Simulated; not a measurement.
`C[SiH](N)Cl` and `N[SiH](Cl)O[SiH3]` differ in one atom or group.

PBE0-D4/def2-TZVP geometries, multiplicity 1. Each molecule was computed in one conformer, which needn't be the lowest.

```csv
property,`C[SiH](N)Cl`
HOMO energy (PBE/def2-TZVPP) / eV,-6.39
"ideal-gas entropy at 298 K and 1 bar (rigid rotor, harmonic PBE0-D4/def2-TZVP) / J/(mol·K)",331
LUMO energy (PBE/def2-TZVPP) / eV,-0.07
size of the dipole moment (ωB97M-V/def2-TZVPP) / D,1.97
LUMO energy (ωB97M-V/def2-TZVPP) / eV,2.19
HOMO–LUMO gap (B3LYP/def2-TZVPP) / eV,8.01
```

(1) Give the same properties after the change, and the shifts. (An estimate is asked.)

## Answers

(1) The program gave:
```tsv
property	`N[SiH](Cl)O[SiH3]`	shift
HOMO energy (PBE/def2-TZVPP) / eV	-6.56	-0.17
ideal-gas entropy at 298 K and 1 bar (rigid rotor, harmonic PBE0-D4/def2-TZVP) / J/(mol·K)	392	61
LUMO energy (PBE/def2-TZVPP) / eV	-0.70	-0.63
size of the dipole moment (ωB97M-V/def2-TZVPP) / D	1.59	-0.38
LUMO energy (ωB97M-V/def2-TZVPP) / eV	1.82	-0.37
HOMO–LUMO gap (B3LYP/def2-TZVPP) / eV	7.70	-0.31
```

With PBE0 the HOMO falls by 0.17 eV and the LUMO falls by 0.59 eV, so the gap narrows by about 0.42 eV. PBE moves the HOMO by -0.17 eV and ωB97M-V by -0.18 eV. The zero-point energy changes by -17.1 kJ/mol with +3 modes. Dipoles are sizes alone; their direction can turn. Modes under 60 cm⁻¹, often nearly free rotors, make the harmonic entropy too high.

B3LYP here is the variant with VWN-RPA as its local correlation; programs differ in this.

Wall times of runs on species here (10 to 11 atoms): PBE0-D4/def2-TZVPP single point (2 runs), 2.1 to 3.4 s each on 2 threads, plus one NVIDIA H100 GPU for one of the runs; PBE0-D4/def2-TZVP vibrational analysis (2 runs), 54 to 95 s each on one NVIDIA H100 GPU, with 2 threads. The processor was AMD EPYC 7R13. The hosts and some GPUs were shared, so the times are rough. The program was a development build.
